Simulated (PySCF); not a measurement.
# ¹⁹F chemical shifts

PySCF calculation with shieldings: GIAO PBE0/pcSseg-1 and structure optimised with GFN2-xTB; one computed conformer, non-relativistic, isolated molecule, equivalent nuclei averaged.

Shieldings were converted by a linear fit to measured shifts: ¹⁹F (scatter 6.0 ppm rms, 7.0 ppm with the 5 outliers that the fit left out vs CFCl3, solution or neat liquid, with a term for F on sp3 carbon). A few per cent of atoms miss by over 2 rms, more outside the fitted compound classes.

Q: Give the ¹⁹F shifts of `FC(F)[C@H]1CC(=S)C[SiH2]1`, `FC(F)(F)[C@H](Cl)[SiH2]CC[SiH3]`, `O=C([C@@H]1[C@H]2C=CC[C@H]21)C(F)(F)F`.

A: 
```tsv
compound	environment	δ (ppm)
[F:1][CH:2]([F:3])[C@H:4]1[CH2:5][C:6](=[S:7])[CH2:8][SiH2:9]1	F3: fluorine of a CF2 group	-109.0
[F:1][CH:2]([F:3])[C@H:4]1[CH2:5][C:6](=[S:7])[CH2:8][SiH2:9]1	F1: fluorine of a CF2 group	-119.1
FC(F)(F)[C@H](Cl)[SiH2]CC[SiH3]	fluorine of a CF3 group (×3)	-66.1
O=C([C@@H]1[C@H]2C=CC[C@H]21)C(F)(F)F	fluorine of a CF3 group (×3)	-78.4
```

Q: Order these by ¹⁹F shift, lowest first.
A. FC(F)(F)Sc1ccoc1
B. O[C@@H](c1ccccc1)C(F)(F)F
C. CS[Si](C)(C)C(F)F
D. C=C1C(C(F)(F)F)=C/C1=C/OC

A: C (-133.1 ppm, fluorine of a CF2 group), B (-80.7 ppm, fluorine of a CF3 group), D (-63.7 ppm, fluorine of a CF3 group), A (-46.5 ppm, fluorine of an SCF3 group).

Time and hardware: 7 timed runs behind this (PBE0/pcSseg-1 NMR shielding; inputs of 13 to 20 atoms) took 38 to 62 s of wall time each (median 49 s), on one thread of various Arm Neoverse and Intel Xeon processors (where recorded). Some hosts were shared with other jobs, which can slow a run.
